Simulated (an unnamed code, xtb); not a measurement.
**A geometry optimisation of C2H2AlO with r2SCAN-D4/def2-SVP**

The starting geometry of this gas-phase doublet was built from a drawn formula by distance geometry and a force field; its bonds are those of `[CH2][Al]1[C][O]1`.

```
atom    x (Å)   y (Å)    z (Å)
   C  -3.2546  1.2000   1.7673
   C  -0.4349  0.7819  -0.5774
  Al  -1.4210  1.4211   0.9259
   O   0.2943  0.6738   0.6365
   H  -3.3307  1.9600   2.5896
   H  -3.3087  0.1861   2.1543
```

Task: Predict what becomes of its bonds when it is optimised with r2SCAN-D4/def2-SVP.

Result: A bond breaks, giving a structure given below by its coordinates. Distances that change by over a tenth: C2–O4 (1.42 → 1.15 Å). Contacts that open: Al3–O4 (1.89 → 3.16 Å).

The energy falls by 2.78 eV over 25 steps:

```csv
step,E − E(last) (eV)
1,2.782
4,1.154
6,1.061
9,1.008
12,0.584
14,0.382
17,0.134
20,0.030
22,0.002
25,0.000
```

Final geometry (Å):

```xyz
6

C    -2.9648    1.3009    1.8677
C    -0.4871    0.5923    0.3087
Al   -1.3310    2.1550    1.3569
O     0.2070    0.0519   -0.4282
H    -3.9042    1.8316    2.0818
H    -2.9754    0.2911    2.3094
```

From the same start GFN2-xTB reaches the same bonding as this run.

No frequencies were run, so the end isn't proven a minimum. Open shells are spin-unrestricted. Run with the unnamed code, 6.2 min on 1 thread of Intel(R) Xeon(R) Processor @ 2.50GHz (Skylake/Cascade Lake), with other jobs on the host.
